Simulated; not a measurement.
Reaction (redistribution): `BOC[SiH3]` + `[F][Zn][Cl]` → `[SiH3][Zn][Cl]` + `BOCF`

Computed with an electronic-structure code on PBE0-D4/def2-TZVP structures; ΔE is electronic, products minus reactants. CCSD(T)/CBS adds triple-zeta CCSD(T) − MP2 to the extrapolated MP2 energy (def2 sets, frozen cores). DFT in def2-TZVPP. HSE06 is defined as in plane-wave codes. Scalar relativity is left out up to krypton. Each species was taken in one conformer, which may not be the lowest.

Q: Is it downhill or uphill in electronic energy at CCSD(T)/CBS, and by how much? (Best estimate.)

A: The calculation gave: Uphill: ΔE = +16.2 kcal/mol.

Q: What do these levels give: LDA (SPW92), HSE06-D4, PBE0, HF/def2-TZVPP, HF/CBS(def2), CCSD/CBS(def2)? (An estimate is asked.)

A: Computed: LDA (SPW92) 8.0, HSE06-D4 10.2, PBE0 9.7, HF/def2-TZVPP 13.2, HF/CBS(def2) 15.6, CCSD/CBS(def2) 16.3 kcal/mol.

Largest T1 diagnostic among the species: 0.016.

At CCSD(T), def2-SVP lies −4.7 kcal/mol from the extrapolated value and def2-TZVPP −2.0 kcal/mol. The D4 term adds +0.9 kcal/mol with B3LYP and +0.5 kcal/mol with PBE0; it sums over pairs of atoms, weighted by their polarisabilities, and B3LYP, whose exchange is more repulsive, gets the larger term. In def2-TZVPP, CCSD(T) changes the Hartree–Fock value by +1.0 kcal/mol (the triples alone add −0.2 kcal/mol) and MP2 changes it by +3.0 kcal/mol.

B3LYP here is the variant with VWN-RPA as its local correlation; programs differ in this.

Wall times of runs on species here (3 to 11 atoms): PBE0-D4/def2-TZVPP single point (4 runs), 1 to 3.6 s each on 2 to 4 threads; CCSD(T)/def2-TZVPP single point (2 runs), 48 s to 7.7 min each on 2 threads. They ran on Arm Neoverse V1 or Arm Neoverse V2. The hosts were shared, so the times are rough. The program was a development build.
